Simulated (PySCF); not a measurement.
This PySCF input asks for the NMR shieldings of `C#CC#[C][GaH][CH2]B(F)F`, C$_{5}$H$_{4}$BF$_{2}$Ga; the geometry comes from GFN2-xTB.

```python
import basis_set_exchange as bse
import numpy as np
from pyscf import gto, dft
from pyscf.prop import nmr

atoms = """
C    -3.795124    1.716243    2.006265
C    -2.930845    1.302342    1.275043
C    -1.951372    0.835419    0.455963
C    -1.073935    0.420397   -0.284472
Ga    0.374619   -0.250105   -1.410682
C     1.884501   -1.510624   -0.712028
B     2.418394   -0.295432    0.038008
F     2.671764   -0.116040    1.311756
F     2.366057    0.890074   -0.666816
H    -4.545523    2.076138    2.644109
H     0.412640    0.216418   -2.897901
H     2.428328   -1.738459   -1.633758
H     1.736108   -2.424479   -0.143215
"""
names = dict.fromkeys(["C", "Ga", "B", "F", "H"], "pcSseg-1")
basis = {el: gto.basis.parse(bse.get_basis(n, elements=[el], fmt="nwchem")) for el, n in names.items()}
mol = gto.M(atom=atoms, basis=basis, charge=0, verbose=0)
mf = dft.RKS(mol, xc="PBE0")
mf.grids.level = 2
mf.grids.alignment = dft.numint.BLKSIZE   # the property module wants whole blocks of grid points
mf.conv_tol = 1e-9
mf.kernel()

calc = nmr.RKS(mf)   # GIAO
C = mf.mo_coeff
Co = C[:, mf.mo_occ > 0]
resp = mf.gen_response(singlet=True, hermi=2)
def vind(x):   # induced exchange potential for any number of trial vectors
    d = np.einsum("pi,xij,qj->xpq", C, 2 * x.reshape(-1, C.shape[1], Co.shape[1]), Co, optimize=True)
    return np.einsum("xpq,pi,qj->xij", resp(d - d.transpose(0, 2, 1)), C, Co, optimize=True).ravel()
mo1, _ = nmr.rhf.solve_mo1(calc, with_cphf=vind)
sigma = calc.kernel(mo1)
for i, s in enumerate(sigma):   # ppm
    w = np.linalg.eigvalsh((s + s.T) / 2)
    print("%2d %-2s iso %8.1f  s11 %8.1f  s22 %8.1f  s33 %8.1f" % (i, mol.atom_pure_symbol(i), w.mean(), *w))
```

Problem. What are the results?

Solution. 
```
 0 C  iso    111.8  s11     32.5  s22     39.2  s33    263.6
 1 C  iso    112.9  s11     23.5  s22     24.8  s33    290.5
 2 C  iso     83.0  s11     -3.3  s22     -1.7  s33    254.1
 3 C  iso     93.3  s11     -6.9  s22     -6.3  s33    293.2
 4 Ga iso   1385.1  s11   1319.7  s22   1378.7  s33   1456.9
 5 C  iso    174.5  s11    139.5  s22    188.4  s33    195.7
 6 B  iso     71.5  s11     29.5  s22     79.8  s33    105.3
 7 F  iso    246.6  s11     89.6  s22    301.4  s33    348.8
 8 F  iso    245.1  s11     83.2  s22    313.1  s33    338.9
 9 H  iso     30.3  s11     24.9  s22     25.0  s33     40.9
10 H  iso     25.9  s11     19.9  s22     20.8  s33     36.9
11 H  iso     30.0  s11     25.6  s22     27.5  s33     36.8
12 H  iso     30.5  s11     26.6  s22     26.7  s33     38.2
```

These numbers come from an equivalent density-fitted implementation of the same equations, which agrees with the script to about 0.01 ppm for H and up to a few tenths of a ppm for heavy atoms, so last digits may differ.

Relativistic effects, spin–orbit coupling among them, are left out; they matter for Ga and for the light atoms bonded to it.

Size and cost of the density-fitted run: 197 basis functions, 81 s wall time on 1 thread of an Arm Neoverse N1, shared host; peak memory 0.85 GiB.
